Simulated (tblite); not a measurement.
Compound: trimethyl phosphate, C3H9O4P.
Numbering: `[CH3:1][O:2][P:3](=[O:4])([O:5][CH3:6])[O:7][CH3:8]` (hydrogens: H9, H10, H11 on C1; H12, H13, H14 on C6; H15, H16, H17 on C8)

Structure used (GFN2-xTB), in Å, numbered top down from 1:
```
atom  x, y, z in Å
C1     2.319   -1.123    0.057
O2     1.009   -1.038   -0.480
P3     0.002    0.004    0.186
O4     0.061    0.100    1.647
O5    -1.405   -0.436   -0.422
C6    -2.129   -1.450    0.256
O7     0.316    1.350   -0.609
C8    -0.200    2.560   -0.078
H9     2.964   -0.376   -0.407
H10    2.296   -0.962    1.136
H11    2.689   -2.123   -0.166
H12   -1.805   -2.435   -0.084
H13   -3.182   -1.303    0.017
H14   -1.972   -1.369    1.333
H15   -0.201    2.522    1.012
H16    0.449    3.364   -0.426
H17   -1.217    2.725   -0.436
```

Level: GFN2-xTB in tblite, geometry and Hessian alike; calculated harmonic values, unscaled, isolated species. Against measured fundamentals such values can be off by several per cent, at times by over 20. One conformer, not necessarily the lowest.

Harmonic wavenumbers (cm⁻¹): 56.0, 56.5, 99.3, 127.6, 128.9, 130.7, 190.0, 191.2, 203.1, 330.3, 330.4, 410.8, 480.9, 481.3, 742.1, 789.5, 789.8, 1062.2, 1062.5, 1093.6, 1126.4, 1126.8, 1127.2, 1141.5, 1143.2, 1143.3, 1247.8, 1396.5, 1396.7, 1397.6, 1459.1, 1459.2, 1459.8, 1471.5, 1472.6, 1472.8, 2969.5, 2970.0, 2970.3, 2973.0, 2974.1, 2974.5, 2996.8, 2997.4, 2997.8.

A = 1871, B = 1869, C = 1205 MHz; mass 140.024 u (most abundant isotopes); point group C3, symmetry number 3.

Problem. What is the zero-point energy?

Solution. ½Σν̃ = 28311 cm⁻¹ = 338.67 kJ/mol.

Problem. Give the ideal-gas entropy at 350 K and 1 bar in the rigid-rotor, harmonic-oscillator model (classical rotation).

Solution. Translation 173.82, rotation 113.05, vibration 165.00: S = 451.9 J/(mol K).

Problem. And Cp and H(350 K) − H(0)?

Solution. Cp = 175.35 J/(mol K), of which vibrations give 142.09 (their classical limit is 45 R = 374.2); H(350 K) − H(0) = 40.15 kJ/mol without the zero-point energy, 28.51 from vibrations.

Problem. What must be added to the electronic energy to get the Gibbs energy at 350 K and 1 bar?

Solution. ZPE + [H(350 K) − H(0)] − T·S = 338.67 + 40.15 − 158.15 = 220.67 kJ/mol.

Problem. Blend soft modes into free rotors: weight 1/[1 + (100 cm⁻¹/ν̃)⁴] for the oscillator and the rest for a rotor with moment μB/(μ + B), μ = h/(8π²ν), B = 10⁻⁴⁴ kg m². What vibrational entropy results?

Solution. 151.61 J/(mol K) in place of 165.00, which changes −T·S at 350 K by +4.69 kJ/mol.

Problem. Which modes carry the vibrational entropy at 350 K?

Solution. 56.0 cm⁻¹: 20.54; 56.5 cm⁻¹: 20.47; 99.3 cm⁻¹: 15.82; 127.6 cm⁻¹: 13.77; 128.9 cm⁻¹: 13.69; 130.7 cm⁻¹: 13.58 J/(mol K); the other 39 give 67.11 together.

Hindered rotation and anharmonicity are outside this model. Other conformers, if any are populated, would add a mixing term that is left out. The structure is chiral; the term R ln 2 for an equal mix with its mirror image is left out.

The GFN2-xTB harmonic vibrations run behind this (17 atoms in its input) took 0.55 s of wall time on one thread of Arm Neoverse V1. The host was shared, so the time is rough.
